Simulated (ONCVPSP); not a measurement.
## Building the ONCV potential for Cs (Z = 55) (PBEsol, scalar-relativistic).

| Item | Value |
| --- | --- |
| Element | caesium |
| Generator | ONCVPSP 4.0.1 |
| Type | optimised norm-conserving Vanderbilt (ONCV) |
| Functional | PBEsol |
| Relativity | scalar-relativistic |
| Frozen core | [Xe] |
| Valence charge | 1 |
| Reference configuration | 6s1 |
| Partial waves | 6s: rc 3.80 bohr, ncon 4, nbas 8, qcut 1.6 1/bohr, 1 projector; p scattering state at 0.29 Ha: rc 3.50 bohr, ncon 4, nbas 7, qcut 2.2 1/bohr, 3 projectors, debl 3.3 Ha; d scattering state at 0.38 Ha: rc 3.00 bohr, ncon 4, nbas 7, qcut 3.7 1/bohr, 2 projectors, debl 0.4 Ha |
| Local potential | polynomial inside 2.70 bohr (lpopt 5, dvloc0 1 Ha) |
| Core correction | Teter function fitted to the true core (icmod 2), fcfact 0.3 |

All-electron outer shells of the reference configuration (PBEsol, scalar-relativistic, ld1.x):

```csv
shell,level (eV),outermost node (bohr),outermost maximum (bohr)
6s,-2.08,2.11,4.80
```

(1) Does the generator finish with these settings?

Answers

(1) No. ONCVPSP 4.0.1 stopped with "ERROR pspot: first pseudo wave function has node, program will stop": the optimised pseudo-wave of the first projector has a node, so the radial equation cannot be inverted for a potential. It happened in the p channel.

The ONCVPSP run behind this lasted 0.89 s of wall time on one thread (processor not recorded).
